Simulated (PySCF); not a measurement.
## Structure from NMR data

An unknown has the formula C9H9N. Its calculated NMR data are:

$^{1}$H NMR (400 MHz, computed): δ 6.52 (t, 1H), 5.06 (m, 1H), 5.00 (m, 1H), 3.22 (s, 1H), 3.22 (d, 2H), 1.84 (s, 3H).

$^{13}$C{$^{1}$H} NMR (computed): δ 157.3 (CH), 140.6 (C), 113.4 (CH2), 109.0 (C), 96.1 (C), 80.0 (CH), 75.3 (C), 46.0 (CH2), 23.8 (CH3).

- geometry: PBE0-D3(BJ)/def2-SVP
- KT2/pcSseg-1 with gauge-including orbitals
- run in PySCF 2.14
- no solvent, one computed conformer, equivalent nuclei averaged, no relativistic terms

References, each an isolated molecule treated in the same way: $^{1}$H (σ = 31.18 ppm), $^{13}$C (σ = 183.22 ppm) against TMS.

Choose the structure that fits.
A. C=C=CCc1ccccn1
B. C=C=CCc1ccncc1
C. C#C/C(C#N)=C/CC(=C)C

## Answers

C. 

Rings plus π bonds: 6 (no ring in the answer). 9 carbon signals for 9 carbons: no two carbons are equivalent. Carbon types of the structure: 4 × C, 2 × CH, 2 × CH2, 1 × CH3, which accounts for all hydrogens. δC 157.3: alkene CH; an sp2 carbon of a C=C bond. δC 113.4: terminal =CH2 carbon; the olefinic region. δC 109.0: nitrile carbon; this is the usual window of a C≡N carbon, which has no attached hydrogen. δC 80.0: terminal alkyne carbon; the triple bond shields along its axis, which puts it between sp3 and sp2 carbons. δC 75.3: alkyne carbon; sp carbons lie upfield of alkene carbons because the cylindrical π system leaves one tensor component strongly shielded.

The others: C=C=CCc1ccncc1 would give 7 carbon signals, not 9; C=C=CCc1ccccn1 would give 7 signals for carbon-bound and other non-exchanging H, not 6.

Shifts are as computed. Against solution values, carbons near 30 ppm lie about +2 ppm off and those near 130 ppm about -5 ppm. Of 1211 compounds with measured shifts, 218 miss one by over three times the rms of a fit or turn the order of signals round; such compounds aren't used in these exercises. Multiplicities follow the n + 1 count of equivalent neighbours, as no J values were calculated; m marks all less simple cases, F and P coupling included.

Timing: 3 timed runs behind this (KT2/pcSseg-1 NMR shielding; inputs of 19 atoms) took 45 to 84 s of wall time each, on one thread (processor not recorded).
